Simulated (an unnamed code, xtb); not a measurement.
C7H4F2: which of two isomers lies lower

We compare I, `FC1(F)C2=CC=CC=C21`, a singlet, with II, `FC1=C2C(=CC=C1)[C@H]2F`, a singlet. Both are isolated molecules in the gas phase, relaxed with r2SCAN-D4/def2-SVP.

**Question.** Estimate which is lower in electronic energy at CCSD(T)/def2-SVP + ΔMP2/def2-TZVPP, and by roughly how much.

**Answer.** The CCSD(T)/def2-SVP + ΔMP2/def2-TZVPP calculation puts structure I lower, by 0.215 eV.

How the difference moves with the method:

| level | geometry | E(II) − E(I) (eV) | departure from the last row (eV) | job, with rough time for the two |
| --- | --- | --- | --- | --- |
| GFN2-xTB | GFN2-xTB | +0.007 | −0.208 | optimisation |
| HF/STO-3G | GFN2-xTB | +0.162 | −0.052 | single point, 0.44 s |
| r2SCAN-D4/def2-SVP//GFN2-xTB | GFN2-xTB | +0.210 | −0.004 | single point, 4.3 s |
| r2SCAN-D4/def2-SVP | r2SCAN-D4/def2-SVP | +0.210 | −0.004 | optimisation, 32 s |
| HF/def2-SVP | r2SCAN-D4/def2-SVP | +0.282 | +0.067 | part of the CCSD(T) run |
| MP2/def2-SVP | r2SCAN-D4/def2-SVP | +0.287 | +0.072 | part of the CCSD(T) run |
| CCSD(T)/def2-SVP | r2SCAN-D4/def2-SVP | +0.276 | +0.062 | single point |
| CCSD(T)/def2-SVP + ΔMP2/def2-TZVPP | r2SCAN-D4/def2-SVP | +0.215 |  | single point, 2 min |

As drawn, both hold the same kinds of bond in the same numbers.

GFN2-xTB finds them nearly level. The largest departure from CCSD(T)/def2-SVP + ΔMP2/def2-TZVPP is that of GFN2-xTB, 0.208 eV. The last row adds to CCSD(T) the change of the MP2 difference between the two basis sets, here −0.062 eV.

With thermal terms from frequencies at re-optimised GFN2-xTB minima (ideal gas, soft modes damped towards free rotors, one conformer each, 298.15 K, 1 atm): the zero-point term adds +0.004 eV; ΔH is +0.219 and ΔG +0.196 eV.

The correlated steps freeze 9 core orbitals. Mirror images aren't counted in ΔG. Run with the unnamed code, xtb 6.7.1; the last row on 4 threads of Arm Neoverse V1 on a shared host.

Wall times with 13 atoms in the input: unnamed code (10 runs), 0.22 to 47 s each. They ran on 4 threads of Arm Neoverse V1. Each time covers all that its run computed. The machines were shared with other jobs. The unnamed code was a development build.
